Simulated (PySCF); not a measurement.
# Correlation energy of Cf⁷⁰⁺ (californium, charge +70)

Starting occupation: [Ar] 3d10. Calculation: PySCF 2.14, in an uncontracted even-tempered set (17 s from 8.9 bohr⁻², ratio 2.6; 15 p from 12 bohr⁻², ratio 2.6; 10 d from 12 bohr⁻², ratio 2.6; 5 f from 12 bohr⁻², ratio 2.8); X2C-1e with screened-nucleus spin-orbit coupling, Gaussian nucleus. Frozen: [Ar]; 10 electrons correlated; the 94 highest virtual spinors left out.

MP2 pair energies summed by pair of shells (mhartree):

```tsv
pair	energy	share (%)
3d3/2-3d5/2	-192.12	49.5
3d5/2-3d5/2	-136.53	35.2
3d3/2-3d3/2	-59.30	15.3
```

Total MP2 correlation energy: -387.95 mhartree.

The virtual space was cut to 70 spinors, which keep -383.32 of the -387.95 mhartree of MP2 correlation.

| level | correlation energy (mhartree) |
| --- | --- |
| CCSD | -380.80 |
| (T) | -0.08 |
| CCSD(T) | -380.88 |

Diagnostics: T1 = 2.6e-05, largest double amplitude 0.004.

Is a single reference adequate?

Yes: T1 lies below 0.03 and no double amplitude reaches 0.07.

At this charge the one-electron X2C treatment keeps the bare 1/r₁₂, with no two-electron picture change or Breit term. The effect here is smaller than on the frozen 1s shell.

Run times: of two timed runs behind this, the shorter took 4.6 s of wall time and the longer 82 s, on one thread of Arm Neoverse V1. The hosts were shared with other jobs, which can slow a run. Work shared with other runs, such as the integrals, isn't counted.
